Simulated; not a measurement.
Born–Oppenheimer molecular dynamics of C$_{2}$H$_{7}$ClOSi (12 atoms, charge 0, multiplicity 1). It starts at the highest image of a converged band. Of that band: Neighbouring images differ by up to 2.8 eV, so the band resolves the path poorly. A vibrational analysis at the climbing image gives one clearly imaginary mode, 96i cm⁻¹: a first-order saddle point.

Method: RKS B3LYP-D4/def2-SVP.

```yaml
ensemble: NVE (velocity Verlet)
time_step: 0.5 fs
steps_asked: 189
starting_velocities_drawn_for: 300 K
seed: 9500
```

First frame:

```xyz
12
Properties=species:S:1:pos:R:3
C -1.869 -0.429 0.525
O -0.844 0.513 0.172
C 0.748 -0.098 0.781
Si 1.803 0.027 -0.785
Cl 1.179 1.202 1.923
H -2.843 -0.028 0.204
H -1.673 -1.411 0.072
H -1.832 -0.522 1.616
H -0.857 0.680 -0.785
H 2.076 1.396 -1.347
H 1.086 -0.746 -1.854
H 3.103 -0.637 -0.488
```

Q: What does the run give?

A: The run went to its last step.

* steps done: 189
* time covered: 94.5 fs
* mean temperature over the second half: 147 K
* spread of the potential energy over the second half: 1.9 meV per atom
* mean potential energy of the second half above the start: 16.5 meV per atom

The conserved energy stayed within 0.077 meV per atom of its start (net change 0.025 meV per atom), so the integration is sound. A run of 0.095 ps of so small a system gives no equilibrium averages. The orbitals stay closed-shell, which can raise the energy where a bond breaks towards radicals; this wasn't checked here.

Q: What happens to the structure?

A: Between its relaxed ends the band would form O2–H9 and break C3–H9. These pairs go: O2–H9 0.97 → 0.97 Å, C3–H9 2.37 → 2.52 Å. In the last frame they stand as after the step (other bonds may differ from the relaxed reactants and products). It ends as CH3ClSi + CH4O. Pairs count as bonded within 1.25 times the sum of covalent radii (0.12 Å more for H–H). Another seed would give other details.

Q: How do temperature and energy run in time?

A: 
| time (fs) | T (K) | potential energy less start (eV) | conserved less start (meV/atom) |
| --- | --- | --- | --- |
| 0 | 300 | 0.000 | 0.00 |
| 3 | 219 | 0.106 | 0.06 |
| 6 | 166 | 0.174 | 0.06 |
| 9 | 187 | 0.147 | 0.05 |
| 12 | 208 | 0.119 | 0.04 |
| 15 | 189 | 0.144 | 0.04 |
| 18 | 140 | 0.207 | 0.06 |
| 21 | 149 | 0.196 | 0.04 |
| 24 | 135 | 0.213 | 0.04 |
| 27 | 86 | 0.277 | 0.05 |
| 30 | 84 | 0.280 | 0.07 |
| 33 | 144 | 0.201 | 0.02 |
| 36 | 139 | 0.208 | 0.05 |
| 39 | 110 | 0.246 | 0.04 |
| 42 | 77 | 0.290 | 0.07 |
| 45 | 146 | 0.199 | 0.03 |
| 48 | 172 | 0.165 | 0.04 |
| 51 | 146 | 0.199 | 0.05 |
| 54 | 151 | 0.194 | 0.04 |
| 57 | 162 | 0.179 | 0.05 |
| 60 | 165 | 0.175 | 0.04 |
| 63 | 140 | 0.207 | 0.05 |
| 66 | 143 | 0.204 | 0.05 |
| 69 | 178 | 0.158 | 0.04 |
| 72 | 173 | 0.164 | 0.02 |
| 75 | 115 | 0.240 | 0.08 |
| 78 | 136 | 0.212 | 0.03 |
| 81 | 137 | 0.212 | 0.06 |
| 84 | 150 | 0.195 | 0.03 |
| 87 | 119 | 0.235 | 0.06 |
| 90 | 127 | 0.224 | 0.05 |
| 93 | 148 | 0.196 | 0.03 |

The run took 7.4 min on 2 threads of Intel(R) Xeon(R) Platinum 8488C (Sapphire Rapids), with other jobs on the host, peak memory 0.28 GiB.
